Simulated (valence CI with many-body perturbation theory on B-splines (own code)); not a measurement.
# From CI to CI+MBPT in Cm31+

Computed by configuration interaction combined with many-body perturbation theory (CI+MBPT): five valence electrons over a frozen Dirac-Fock core [Kr] 4d10 4f14, radial functions for each j: 9 s, 9 p, 8 d, 6 f, 3 g, 1 h, with the one-electron correlation potential Σ1 (screened to all orders), the two-electron term Σ2, the three-electron term Σ3, Breit, model QED; selected single and double excitations, second order for the rest (own B-spline code, finite nucleus).

No measured spectrum was set against this ion. As an estimate, large intervals hold to a few tenths of a per cent, small ones and those within an open d or f shell to about a per cent. The list stops below the first excitations out of the core.

Each rung adds one term. CI alone is the Dirac-Coulomb CI over the frozen core; QED comes last and gives the full result, which names the levels. Energies are above (5s^2 5p1/2^2 5p3/2) J=3/2 on the same rung, in eV.

Levels are named by their leading jj configuration (3d3/2^4 stands for four electrons in 3d with j = 3/2), which in mixed levels can hold well under half, so a name can repeat and another be missing.

```tsv
Level	CI alone	Σ1	Σ2	Σ3	Breit	QED	Full
(5s^2 5p1/2 5p3/2^2) J=3/2	87.60	+0.714	+0.628	+0.040	-0.981	+0.040	88.04
(5s^2 5p1/2 5p3/2^2) J=5/2	91.28	+0.716	+0.521	+0.020	-0.995	+0.040	91.58
(5s^2 5p1/2 5p3/2^2) J=1/2	96.00	+0.721	+0.364	+0.002	-0.973	+0.040	96.16
(5s^2 5p1/2^2 5d3/2) J=3/2	116.66	+0.323	+0.114	+0.009	-0.200	-0.206	116.70
(5s^2 5p1/2^2 5d5/2) J=5/2	137.57	+0.485	-0.241	+0.024	-0.459	-0.181	137.20
(5s 5p1/2^2 5p3/2^2) J=5/2	163.52	+0.741	+0.630	+0.044	-0.375	-0.793	163.76
(5s 5p1/2^2 5p3/2^2) J=1/2	173.45	+0.764	+0.211	+0.014	-0.373	-0.802	173.27
(5s 5p1/2^2 5p3/2^2) J=3/2	174.85	+0.771	-0.230	+0.017	-0.399	-0.782	174.23
(5s^2 5p3/2^3) J=3/2	184.32	+1.434	+0.991	+0.027	-1.952	+0.076	184.90
```

The middle columns are the shifts that each term adds.

(1) How does the ionisation energy move along the ladder, and which term matters most?

Results:

(1) CI alone 1009.2, + Σ1 1011.4, + Σ2 1012.3, + Σ3 1012.1, + Breit 1011.3, + QED 1011.2 eV. The largest step is Σ1, 2.3 eV. NIST lists 1030 ± 50 eV (theoretical).

Run time: the calculation behind this took 2.4 min on one thread of Arm Neoverse V2. The host was shared, so the time is rough.
